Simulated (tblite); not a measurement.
H4Al2F2O4, singlet, geometry from GFN2-xTB (such geometries of metal compounds can be far from the true shape); GFN1-xTB (tblite 0.6.0).

tblite was given this input:
```
$ tblite run mol.xyz --method gfn1 --charge 0 --spin 0 --grad --json tblite.json --no-restart

# file mol.xyz
12

Al     1.35802016     0.01634405    -0.02034823
Al    -1.35802016    -0.01634405     0.02034823
F     -0.01434739     1.19837546     0.00502590
O      2.07830970     0.01884421     1.43971609
H      2.36678436     0.01854016     2.33571943
O      2.09992097     0.03132440    -1.47436273
H      2.17978210     0.03621964    -2.41360397
F      0.01434739    -1.19837546    -0.00502590
O     -2.09992097    -0.03132440     1.47436273
H     -2.17978210    -0.03621964     2.41360397
O     -2.07830970    -0.01884421    -1.43971609
H     -2.36678436    -0.01854016    -2.33571943
```

It wrote (shortened):

```
xTB calculator
 | screened Coulomb repulsion
 | Coulomb electrostatics
 |  * isotropic Klopman-Ohno-Mataga-Nishimoto electrostatics
 |  * onsite third-order electrostatics
 | DFT-D3(BJ) dispersion correction

halogen bonding energy    0.0000000000000E+00 Eh
repulsion energy          1.6523834209991E-01 Eh
dispersion energy        -3.8353424329393E-03 Eh
number of electrons       4.8000000000000E+01 e
integral cutoff           4.0000000000000E+01 bohr

------------------------------------------------------------
  cycle        total energy    energy error   density error
------------------------------------------------------------
      1     -33.53867244364  -3.3700075E+01   8.1774894E-01
      2     -34.18835422122  -6.4968178E-01   3.6929694E-01
      3     -34.19487775340  -6.5235322E-03   1.2682223E-01
      4     -34.16460951936   3.0268234E-02   1.0373523E-01
      5     -34.18391152729  -1.9302008E-02   8.0247186E-02
      6     -34.21350734058  -2.9595813E-02   2.1151856E-03
      7     -34.21352640084  -1.9060261E-05   5.1976296E-04
      8     -34.21352307542   3.3254152E-06   9.9011083E-04
      9     -34.21352753325  -4.4578294E-06   2.9882133E-05
     10     -34.21352753703  -3.7786450E-09   6.9033133E-06
------------------------------------------------------------

electronic energy        -3.4374930536699E+01 Eh
total energy             -3.4213527537032E+01 Eh

Post processing:
 | Mayer-Wiberg bond orders

[Info] Tight-binding results written to 'tblite.txt'
[Info] JSON dump of results written to 'tblite.json'
```
